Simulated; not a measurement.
Task: These are the eigenvalues of the occupied orbitals of an atom or ion with whole-number occupations (Ry). Calculated with a radial shooting solver on a logarithmic mesh with Libxc functionals: scalar-relativistic Kohn-Sham, BLYP, spin-polarised, spherical densities, finite nucleus; Fermi nuclear charge, rms radius of each element as measured or else 0.836 A^(1/3) + 0.57 fm.

1s up: -14835.06
1s down: -14835.06
2s up: -3047.633
2s down: -3047.633
2p up: -2259.003
2p down: -2259.003
3s up: -820.5086
3s down: -820.5081
3p up: -610.7006
3p down: -610.7001
3d up: -488.0738
3d down: -488.0734
4s up: -236.5516
4s down: -236.5510
4p up: -168.7344
4p down: -168.7337
4d up: -122.1285
4d down: -122.1278
4f up: -79.51962
4f down: -79.51900
5s up: -62.52830
5s down: -62.52712
5p up: -39.84718
5p down: -39.84612
5d up: -22.75673
5d down: -22.75535
6s up: -11.91854
6s down: -11.91541
5f up: -7.20729
5f down: -7.20536
6p up: -5.67686
6p down: -5.67427
6d up: -1.24398
6d down: -1.23068
7s up: -1.13783
7s down: -1.09827
7p up: -0.25332

Which element is it, and in what charge state? The configuration may be excited. Open shells, if any, are filled with parallel spins first.

Result: Z = 114, flerovium, charge 0: Fl in [Rn] 5f14 6d10 7s2 7p2. The list shows which subshells hold electrons but not how many an open one holds; the 1s level, -7417.5 hartree, gives Z - s = 121.8 by -(Z - s)^2/2, which with screening and relativity narrows Z to a few neighbours, and the depths of the outer levels then fix element, charge and occupations together.

Time and hardware: the calculation behind this took 0.33 s of wall time on one thread (processor not recorded).
